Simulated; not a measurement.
`C[SiH2]O[SiH2]Cl` + `NBO` → `NBO[SiH2]Cl` + `C[SiH2]O`  (ligand exchange at the Si–O bond)

Calculated with an electronic-structure code (gas phase, PBE0-D4/def2-TZVP geometries, no zero-point term in ΔE). CBS: MP2 limit from def2 TZ/QZ plus the TZ coupled-cluster correction, frozen cores. This one scheme is used for every species. One conformer a species, not always the lowest.

```
           level  ΔE (kJ/mol)
CCSD(T)/def2-SVP         25.2
    HF/CBS(def2)         20.5
```

(1) What does CCSD(T)/CBS give? (An estimate is asked.)

(2) What do rigid-rotor, harmonic-oscillator terms from PBE0-D4/def2-TZVP frequencies (298.15 K, 1 bar) make of the CCSD(T)/CBS value? (Best estimate.)

Largest T1 diagnostic among the species: 0.012.

## Answers

(1) The calculation gave: +20.2 kJ/mol. The listed levels differ from it by 5.0, 0.3 kJ/mol.

(2) The program gave: ΔZPE = -2.4 kJ/mol, ΔH = +18.1 kJ/mol, ΔS = -2 J/(mol·K), ΔG = +18.8 kJ/mol. Modes under 50 cm⁻¹ make the entropy rough.

Leaving LDA and LC-ωPBE aside and taking each functional with its dispersion term where it has one, the values, not all of them listed here, spread over 5.3 kJ/mol, from B2PLYP to BHLYP-D4. The D4 term adds +4.6 kJ/mol with B3LYP and +2.7 kJ/mol with PBE0; it sums over pairs of atoms, weighted by their polarisabilities, and B3LYP, whose exchange is more repulsive, gets the larger term. From BLYP to BHLYP (50 % exact exchange), in def2-TZVPP and without D4, ΔE moves by +3.0 kJ/mol.

B3LYP here is the variant with VWN-RPA as its local correlation; programs differ in this.

CCSD(T)/CBS has its own doubt, a few kJ/mol and more with outer-core shells, so smaller differences from it don't rank the levels.

Wall-clock times of runs on species here (7 to 12 atoms): PBE0-D4/def2-TZVPP single point (4 runs), 1.8 to 7.5 s each; BHLYP-D4/def2-TZVPP single point (4 runs), 1.9 to 7.5 s each; PBE0-D4/def2-TZVP relaxation (4 runs), 15 s to 3.2 min each; PBE0-D4/def2-TZVP vibrational analysis (4 runs), 62 s to 5.6 min each. They ran on 2 to 4 threads of Arm Neoverse N1 or Arm Neoverse V1 (where recorded). Some hosts were shared with other jobs. The program was a development build.
